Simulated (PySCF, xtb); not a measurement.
C₄H₈BN, SMILES CC1=CCB1N. Atoms are numbered in the order given.

```xyz
14

C     -0.7754     2.0475     0.0000
C     -0.0137     0.7627     0.0000
C      1.3217     0.5208     0.0000
C      1.3585    -1.0080     0.0000
B     -0.2429    -0.7881     0.0000
N     -1.3430    -1.6426     0.0000
H     -1.4339     2.1208    -0.8831
H     -0.1103     2.9269     0.0000
H     -1.4339     2.1208     0.8831
H      2.1648     1.2299     0.0000
H      1.8199    -1.4659    -0.8936
H      1.8199    -1.4659     0.8936
H     -1.2560    -2.6519     0.0000
H     -2.3015    -1.3139     0.0000
```

The structure is a stationary point at B3LYP-D3(BJ)/def2-SVP. The structure was generated by enumeration, and PubChem lists no compound with its InChIKey, so it may never have been made. One conformer was computed; it need not be the lowest.

These are IEF-PCM-B3LYP/def2-SVP run with PySCF values and carry that method's errors.

The values are the electrostatic part of the solvation free energy, E(continuum) − E(gas) at the gas-phase geometry, in a cavity of scaled van der Waals radii (PySCF's table); cavitation and dispersion terms are not included. In vacuum the orbital gap is 6.42 eV. The dipole moment in vacuum is 1.83 D.

Q: Estimate the values in water (ε = 78.36), dimethylsulfoxide (ε = 46.83), toluene (ε = 2.37). (Estimate from the structure and the level; the computed values follow.)

A: 
```csv
solvent,ε,ΔG(elec) (kcal/mol),dipole (D),gap (eV)
water,78.36,-3.2,2.35,6.42
dimethylsulfoxide,46.83,-3.2,2.34,6.42
toluene,2.37,-1.5,2.07,6.42
```

For comparison, GFN2-xTB/ALPB(water) (xtb, at the GFN2-xTB geometry, all terms of that model) gives -4.1 kcal/mol.
